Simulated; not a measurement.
Two structures of C₂H₉FSi, closed shell, reached by relaxing down either side of one saddle point (PBE0-D4/def2-TZVP). Energies are electronic, without zero-point energy. Computed with an electronic-structure code (basis: def2-TZVPP and def2-QZVPP); correlated methods freeze the cores. Extrapolation: Hartree–Fock as exp(−7.88 √X), correlation as X^−2.97. First:

```json
{"atom": "Si1", "x (Å)": "-0.1245", "y (Å)": "0.0718", "z (Å)": "0.1171"}
{"atom": "F2", "x (Å)": "1.4329", "y (Å)": "-0.1460", "z (Å)": "-0.2300"}
{"atom": "C3", "x (Å)": "-0.9088", "y (Å)": "-1.5983", "z (Å)": "0.3214"}
{"atom": "C4", "x (Å)": "-0.8879", "y (Å)": "1.0622", "z (Å)": "-1.2549"}
{"atom": "H5", "x (Å)": "-0.1673", "y (Å)": "0.8300", "z (Å)": "1.3962"}
{"atom": "H6", "x (Å)": "3.2973", "y (Å)": "0.7535", "z (Å)": "1.3267"}
{"atom": "H7", "x (Å)": "3.7413", "y (Å)": "1.0550", "z (Å)": "1.8461"}
{"atom": "H8", "x (Å)": "-1.9619", "y (Å)": "-1.4944", "z (Å)": "0.5975"}
{"atom": "H9", "x (Å)": "-0.8574", "y (Å)": "-2.1736", "z (Å)": "-0.6064"}
{"atom": "H10", "x (Å)": "-0.4101", "y (Å)": "-2.1711", "z (Å)": "1.1065"}
{"atom": "H11", "x (Å)": "-0.8362", "y (Å)": "0.5241", "z (Å)": "-2.2048"}
{"atom": "H12", "x (Å)": "-0.3772", "y (Å)": "2.0201", "z (Å)": "-1.3768"}
{"atom": "H13", "x (Å)": "-1.9402", "y (Å)": "1.2667", "z (Å)": "-1.0384"}
```

Second:

```
13
angstrom
Si -0.0877 0.4035 0.6853
F 2.4437 -0.7172 -1.2174
C -0.6042 -1.3890 0.6987
C -0.5758 1.2818 -0.8864
H -0.6143 1.1183 1.8802
H 2.1973 -0.2698 -0.4394
H 1.4122 0.4694 0.8233
H -1.6905 -1.4777 0.6181
H -0.1546 -1.9217 -0.1427
H -0.2920 -1.8829 1.6213
H -0.1263 0.7909 -1.7529
H -0.2466 2.3231 -0.8753
H -1.6613 1.2714 -1.0126
```

Question: Which bonds change from the first to the second?

Answer: C₂H₇FSi (C[SiH](C)F) + H₂ → C₂H₈Si (C[SiH2]C) + HF; bonds formed: Si1–H7, F2–H6; bonds broken: Si1–F2, H6–H7.

Question: Give the saddle point's structure and its height above each. (To be estimated.)

Answer: Computed: 257.3 kJ/mol above the first and 141.8 kJ/mol above the second (CCSD(T) at an estimated basis limit (MP2 extrapolated from triple and quadruple zeta, plus CCSD(T) − MP2 in triple zeta)).
```tsv
atom	x (Å)	y (Å)	z (Å)
Si1	0.0953	0.2140	0.3623
F2	1.6024	-0.4632	-0.7661
C3	-0.5231	-1.5217	0.5952
C4	-0.5017	1.2600	-1.0516
H5	-0.3808	0.9432	1.5883
H6	1.8952	0.1348	0.2548
H7	1.6245	0.5996	1.0398
H8	-1.5619	-1.4972	0.9356
H9	-0.4476	-2.1023	-0.3249
H10	0.0635	-2.0298	1.3658
H11	-0.4300	0.7289	-2.0003
H12	0.1001	2.1699	-1.1268
H13	-1.5359	1.5639	-0.8722
```

The T1 diagnostic stays at or below 0.012.

For scale, one of the runs: CCSD(T)/def2-TZVPP, 261 basis functions, launched by `dft run in.yaml --threads 4 --pin off --events-out ev --progress --plain --max-ram 9574MiB`. The run took 4.1 min on 4 CPU threads of an AMD EPYC (shared host), with 6.3 GiB of host memory at its peak.
